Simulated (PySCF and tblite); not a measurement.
C₇H₇NSi, numbered as in [CH:1]#[C:2][c:3]1[cH:4][n:5][cH:6][cH:7][c:8]1[SiH3:9].

Search: ETKDG, MMFF94s, GFN2-xTB, 45 starts; geometries at GFN2-xTB. Free energies are PBE0-D3(BJ)/pcSseg-1 single points with GFN2-xTB rigid-rotor and vibrational terms (modes under about 100 cm⁻¹ blended into free rotors). Symmetry numbers and mirror images are counted. Conformers within 2.5 kcal/mol (GFN2-xTB free energy) were kept, 3 at most. GIAO shieldings: PBE0/pcSseg-1. Shifts are against TMS (¹H), TMS (¹³C), TMS (²⁹Si), NH3 (¹⁵N) at the same level. Run with PySCF (density fitting) and tblite.

Task: What shifts does this protocol give at 298.15 K under fast conformational exchange?

Result: ¹H: 9.18 (H4, 1H), 8.90 (H6, 1H), 7.65 (H7, 1H), 4.56 (H9, 3H), 3.28 (H1, 1H) ppm. ¹³C: 160.3 (C4), 153.9 (C6), 150.3 (C8), 134.7 (C7), 129.0 (C3), 95.7 (C1), 86.5 (C2) ppm. ²⁹Si: -70.3 (Si9) ppm. ¹⁵N: 361.9 (N5) ppm.

Unscaled ²⁹Si and ¹⁵N shifts at such levels can be off by tens of ppm; differences between conformers or isomers are more reliable. Shifts are unscaled: against experiment ¹³C can be off by 15 ppm or more and ¹H by 0.8 ppm.


¹⁵N shifts are against a computed isolated NH3 molecule, about 20 ppm from the liquid.

Time and hardware: the calculation behind this (16 atoms in its input) needed 51 s (wall time) on one thread of Arm Neoverse N1. The host was shared, so the time is rough.
